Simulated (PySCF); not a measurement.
Gas-phase reaction: 5 ZnH2 + C5H6 (cyclopentadiene) ⇌ 5 ZnCH3 + H

Method: PySCF energies (xtb for GFN2) plus ideal-gas RRHO corrections (1 bar). † marks an energy on the PBE0/def2-TZVP geometry and frequencies; other levels use their own. 6-31G* has spherical d functions here. Open shells (unrestricted): ZnCH3 (multiplicity 2), H (multiplicity 2); the rest are closed-shell singlets. GFN2 has no spin-polarisation term. B3LYP is the form with VWN-RPA correlation. Zn: all electrons, no relativistic terms. ZnH2, ZnCH3: computed as isolated molecules; such fragments, hydroxides, amides, oligomers or adducts are transient or little studied in the gas. Warning, point group unlike the PBE0 one: C5H6 (cyclopentadiene) (GFN2-xTB).

```tsv
level	ΔH°(298 K), kJ
B3LYP/def2-TZVP†	349
GFN2-xTB	…
HF/6-31G*	…
PBE/def2-TZVP†	…
r2SCAN/def2-TZVP†	354
ωB97X-V/def2-TZVP†	434
```

### Question
Fill in the missing entries.

### Answer

- GFN2-xTB, ΔH°(298 K), kJ: 1114
- HF/6-31G*, ΔH°(298 K), kJ: 85
- PBE/def2-TZVP†, ΔH°(298 K), kJ: 344
